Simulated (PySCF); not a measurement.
Compound: C4H9Si2 (doublet state).
Z-matrix (Å and degrees, GFN2-xTB geometry), rows numbered from 1:
```
C 
C   1  1.3390
C   2  1.4347  1  126.39
Si  3  1.8773  2  118.61  1     0.29
C   3  1.3861  2  117.27  1  -179.81
Si  5  1.8022  3  131.84  2   179.96
H   1  1.0762  2  122.12  3     0.04
H   1  1.0768  2  121.42  3   179.92
H   2  1.0871  1  117.79  3   179.99
H   4  1.4689  3  111.18  2   -58.75
H   4  1.4694  3  111.00  2    62.60
H   4  1.4676  3  110.10  2  -178.03
H   5  1.0917  3  115.27  2     0.06
H   6  1.4561  5  117.37  3  -179.13
H   6  1.4502  5  128.74  3     0.72
```

The hyperfine couplings belong to this conformer and change with its torsions.

Identity: `C=C/C([SiH3])=C/[SiH2]` [radical].

Method used: PySCF, UKS B3LYP, pcH-1 on C H Si, non-relativistic, mean-field spin-orbit, GIAO. Geometry: GFN2-xTB, one conformer, isolated molecule. The geometry wasn't refined by DFT: couplings that depend on bond lengths, twists or pyramidal angles can differ widely from those at the functional's own minimum, by a factor of two or more for some ions and for spin on atoms past the first row. Stability of the SCF solution: not tested. ⟨S²⟩ is 0.783 where a pure state has 0.75.

(1) Where do the isotropic ENDOR lines of H14, H15, H8, H7, H13, H10/H11/H12 and H9 fall at 1211.2 mT, to first order?

(2) Which pairs are centred on the nuclear Larmor frequency, and which on half the coupling?

(3) At what field would the lower line of H14 fall to zero frequency?

## Answers

(1) ν± = |νn ± a/2|, one line for each electron-spin manifold; νn = |g_N| × 7.62259 MHz/T × B.

```json
{"nuclei": "H14", "isotope": "1H", "g_N": "5.5857", "νn (MHz)": "51.57", "a_iso (MHz)": "-39.41", "lower line (MHz)": "31.86", "upper line (MHz)": "71.28"}
{"nuclei": "H15", "isotope": "1H", "g_N": "5.5857", "νn (MHz)": "51.57", "a_iso (MHz)": "-38.52", "lower line (MHz)": "32.31", "upper line (MHz)": "70.83"}
{"nuclei": "H8", "isotope": "1H", "g_N": "5.5857", "νn (MHz)": "51.57", "a_iso (MHz)": "-17.87", "lower line (MHz)": "42.64", "upper line (MHz)": "60.50"}
{"nuclei": "H7", "isotope": "1H", "g_N": "5.5857", "νn (MHz)": "51.57", "a_iso (MHz)": "-16.67", "lower line (MHz)": "43.24", "upper line (MHz)": "59.90"}
{"nuclei": "H13", "isotope": "1H", "g_N": "5.5857", "νn (MHz)": "51.57", "a_iso (MHz)": "8.89", "lower line (MHz)": "47.12", "upper line (MHz)": "56.02"}
{"nuclei": "H10/H11/H12", "isotope": "1H", "g_N": "5.5857", "νn (MHz)": "51.57", "a_iso (MHz)": "7.19", "lower line (MHz)": "47.97", "upper line (MHz)": "55.17"}
{"nuclei": "H9", "isotope": "1H", "g_N": "5.5857", "νn (MHz)": "51.57", "a_iso (MHz)": "6.78", "lower line (MHz)": "48.18", "upper line (MHz)": "54.96"}
```

(2) Centred on νn, since |a| < 2νn: H14, H15, H8, H7, H13, H10/H11/H12 and H9. No pair has |a| > 2νn.

(3) Where νn = |a|/2, that is B = 19.71 MHz/(5.5857 × 7.62259 MHz/T) = 463 mT, as far as first order holds there.

Class means assume fast exchange of nuclei equivalent by connectivity; if that motion is slow, each nucleus keeps its own coupling. H14 and H15 aren't averaged: Si6 is flat or nearly so (angle sum 360°), and its turn about the short Si6–C5 bond (1.80 Å) is taken as slow. The three 1H nuclei of mean +7.2 MHz run from -0.3 to 11.2 MHz in the frozen geometry.

The PySCF run behind this (15 atoms in its input) took 72 s of wall time on one thread of Arm Neoverse V1, with a peak memory of 0.96 GiB. The host was shared with other jobs, which can slow a run.
